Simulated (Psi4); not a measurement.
Interaction energy of CHF3 ··· BF3 (SMILES FC(F)F and FB(F)F). Monomers: optimised at B3LYP-D3(BJ) (def2-TZVP), held rigid. Orientation: lowest of the rigid-body minima from ten starts at GFN2-xTB. Only R, the distance of the centres of mass, is varied, so the lowest point isn't the relaxed dimer.

- PBE/def2-TZVP, counterpoise-corrected (Psi4)
- PBE-D3(BJ)/def2-TZVP, counterpoise-corrected (Psi4)
- SAPT0/jun-cc-pVDZ, frozen core (Psi4)

Interaction energies in kcal/mol; the last columns give the difference from SAPT0:

| R / Å | PBE/def2-TZVP | PBE-D3(BJ)/def2-TZVP | SAPT0/jun-cc-pVDZ | PBE/def2-TZVP − SAPT0/jun-cc-pVDZ | PBE-D3(BJ)/def2-TZVP − SAPT0/jun-cc-pVDZ |
|---|---|---|---|---|---|
| 3.13 | 6.99 | 5.72 | 3.99 | 3.00 | 1.73 |
| 3.34 | 2.28 | 1.16 | 0.10 | 2.18 | 1.06 |
| 3.57 | 0.08 | -0.88 | -1.40 | 1.48 | 0.52 |
| 3.75 | -0.61 | -1.44 | -1.69 | 1.08 | 0.25 |
| 3.96 | -0.86 | -1.55 | -1.62 | 0.76 | 0.07 |
| 4.13 | -0.87 | -1.46 | -1.46 | 0.59 | 0.00 |
| 4.41 | -0.73 | -1.17 | -1.13 | 0.40 | -0.04 |
| 4.73 | -0.54 | -0.85 | -0.82 | 0.28 | -0.03 |
| 5.28 | -0.29 | -0.45 | -0.47 | 0.18 | 0.02 |
| 5.98 | -0.13 | -0.21 | -0.25 | 0.12 | 0.04 |
| 6.91 | -0.06 | -0.09 | -0.12 | 0.06 | 0.03 |
| 8.28 | -0.02 | -0.03 | -0.05 | 0.03 | 0.02 |

PBE/def2-TZVP is furthest from SAPT0/jun-cc-pVDZ at 3.13 (3.00 kcal/mol, above); its mean absolute difference over the points is 0.85 kcal/mol.

PBE-D3(BJ)/def2-TZVP is furthest from SAPT0/jun-cc-pVDZ at 3.13 (1.73 kcal/mol, above); its mean absolute difference over the points is 0.32 kcal/mol.
